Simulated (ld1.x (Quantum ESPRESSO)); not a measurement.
The numbers below are computed, except where a source is named.
# Pseudopotentials across the periodic table

Generated with ld1.x 7.5 (TM, RRKJ, ultrasoft, PAW), atompaw 4.2 or ONCVPSP 4.0.1. The cutoff is in Ry: for ld1.x and atompaw files where the sum of valence levels is converged to 10 mRy in a Bessel basis, for ONCV files where the hardest occupied wave has 1 mHa per electron of residual kinetic energy. The error is the largest all-electron minus pseudo excitation energy over each file’s own test configurations (ionisations up to +4, promotions, holes and added fractions of an electron), all of which were solved. The labels leave out finer settings (local radius, basis sizes, second energies), which also bear on the numbers. Spin-polarised tests are not counted. The rows are a selection from randomly drawn settings: files with unsolved tests, undetermined cutoffs or missed reference levels are left out.

A true bound ghost makes a file unfit for plane-wave use even where its test errors are small: the radial tests pick states by their node count and pass the ghost by.

```csv
element,potential,cutoff (Ry),largest error (meV),bound ghosts
Zr,"TM, PBE, non-relativistic, rc 1.15/1.35/1.60 (spd), local s, core correction no, reference 4s2 4p6 4d1 5s0 5p0",90,+163,none
Sn,"RRKJ, LDA (PZ), fully relativistic, rc 1.80/2.00 (sp), local s, core correction no, reference 5s2 5p2",21,+312,none
Ta,"RRKJ, PBE, scalar-relativistic, rc 1.75/1.35/1.55 (spd), local p, core correction yes, reference 5s2 5p6 5d3 6s0 6p0",90,+619,none
Au,"TM, PBE, scalar-relativistic, rc 2.25/2.65/2.05 (spd), local smoothed, core correction no, reference 5d10 6s0 6p0",45,-92,s
Pb,"TM, LDA (PZ), scalar-relativistic, rc 1.80/2.35 (sp), local smoothed, core correction yes, reference 6s2 6p2",21,-580,none
Rn,"TM, revPBE, scalar-relativistic, rc 1.25/2.10/0.95 (spd), local p, core correction yes, reference 5d10 6s2 6p6",200,-272,none
U,"TM, PBE, scalar-relativistic, rc 3.75/4.20/2.70/1.90 (spdf), local p, core correction yes, reference 5f3 6d1.5 7s1.5 7p0",80,-688,none
```

Task: Fill in the row for Li: TM, PBE, scalar-relativistic, rc 2.15/4.20/3.30 (spd), local s, core correction yes, reference 2s1 2p0.

Result: cutoff 6 Ry, largest error -6.9 meV, bound ghosts: none.

Time and hardware: 8 timed runs behind this took 0.62 to 2.4 s of wall time each (median 1.5 s), on one thread (processor not recorded).
